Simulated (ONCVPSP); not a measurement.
**U (Z = 92): from the effect back to the setting (ONCV)**

Base potential:

- Element: uranium
- Generator: ONCVPSP 4.0.1
- Type: optimised norm-conserving Vanderbilt (ONCV)
- Functional: revPBE
- Relativity: scalar-relativistic
- Frozen core: [Xe] 4f14 5d10
- Valence charge: 14
- Reference configuration: 5f2 6s2 6p6 6d2 7s2
- Partial waves: 6s+7s: rc 2.15 bohr, ncon 4, nbas 8, qcut 5.8 1/bohr, 2 projectors; 6p: rc 1.95 bohr, ncon 3, nbas 7, qcut 5.1 1/bohr, 2 projectors, debl 3.3 Ha; 6d: rc 3.95 bohr, ncon 4, nbas 9, qcut 3.6 1/bohr, 1 projector; 5f: rc 1.85 bohr, ncon 3, nbas 8, qcut 10.2 1/bohr, local
- Local potential: the f channel
- Core correction: Teter function, fcfact 4.5, rcfact 1

Cutoffs, loose and tight: the cutoffs (Ha) at which the residual kinetic energy of the hardest occupied pseudo-wave falls to 1 and 0.1 mHa per electron. They do not see the model core or the augmentation charge, which bear on the density cutoff. Test errors are all-electron minus pseudo excitation energies from the reference, over the configurations 5f3 6s2 6p6 6d1 7s2; 5f3 6s2 6p6 6d1 7s1; 5f3 6s2 6p6 6d1 7s0; 5f3 6s2 6p6 6d1 7s0 7p1; variants that change the core or the reference have their own tests.

Only the rcfact is moved:

| rcfact | cutoff, loose | cutoff, tight | bound ghosts | largest test error (meV) | median size of the test errors |
| --- | --- | --- | --- | --- | --- |
| 0.96 | 36 Ha | 41 Ha | s | -98 | 82.5 meV |
| 1.14 | 36 Ha | 41 Ha | s | -110 | 93.7 meV |
| 1.34 | 36 Ha | 41 Ha | s | -120 | 103.3 meV |
| 1.52 | 36 Ha | 41 Ha | s | -125 | 113.6 meV |
| 1.86 | 36 Ha | 41 Ha | s | -239 | 167.4 meV |
| 2 | 36 Ha | 41 Ha | s | -370 | 212.9 meV |

Q: One more run gave cutoff, loose: 36 Ha; cutoff, tight: 41 Ha; bound ghosts: s; largest test error (meV): -152; median size of the test errors: 134.6 meV. Which value of the rcfact was used?

A: 1.7. The median size of the test errors moves one way along this sweep, from 82.5 meV at 0.96 to 212.9 meV at 2, which places the run between 1.52 and 1.86.

Run times: 8 timed runs behind this took 5.1 to 5.3 s of wall time each (median 5.2 s), on one thread (processor not recorded).
